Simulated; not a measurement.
(HBe-mu-NMe2)2 (C₄H₁₄Be₂N₂). Total charge 0; singlet. Geometry PBE-D4/def2-SVP; atoms count from 1.

Cartesian coordinates in Å:
```
Be 0.000 1.121 -0.276
Be 0.083 -1.088 0.378
C 2.447 -0.024 -0.395
C 0.861 -0.599 -2.134
C -2.380 -0.003 0.292
C -0.979 0.606 2.173
N 1.026 -0.179 -0.735
N -1.001 0.188 0.764
H -0.001 2.446 -0.601
H 0.182 -2.372 0.826
H 3.001 -0.982 -0.520
H 2.562 0.293 0.663
H 2.936 0.747 -1.031
H 1.290 0.150 -2.838
H -0.215 -0.714 -2.386
H 1.355 -1.579 -2.327
H -2.971 0.938 0.368
H -2.906 -0.791 0.879
H -2.391 -0.319 -0.773
H -1.450 -0.159 2.832
H -1.516 1.571 2.319
H 0.065 0.749 2.522
```

Another isomer (singlet) lies 1.91 eV lower at PBE0-D4/def2-TZVP; other spin states weren't run for this one.

Question: Estimate the Mulliken populations from the PBE0/def2-TZVP orbitals of the program.

Answer: 
```
atom  charge (e)
 Be1       -0.05
 Be2       -0.05
  C3       -0.34
  C4       -0.35
  C5       -0.34
  C6       -0.34
  N7        0.05
  N8        0.05
  H9       -0.12
 H10       -0.12
 H11        0.14
 H12        0.13
 H13        0.14
 H14        0.14
 H15        0.13
 H16        0.14
 H17        0.14
 H18        0.14
 H19        0.13
 H20        0.14
 H21        0.14
 H22        0.13
```
Mulliken values and Mayer orders depend strongly on the basis.

Question: And the Mayer bond orders between bonded heavy atoms (over 0.3)?

Answer: Be1–N7 0.79 (1.72 Å); Be1–N8 0.79 (1.72 Å); Be2–N7 0.79 (1.72 Å); Be2–N8 0.79 (1.72 Å); C3–N7 0.98 (1.47 Å); C4–N7 0.98 (1.47 Å); C5–N8 0.97 (1.47 Å); C6–N8 0.98 (1.47 Å).
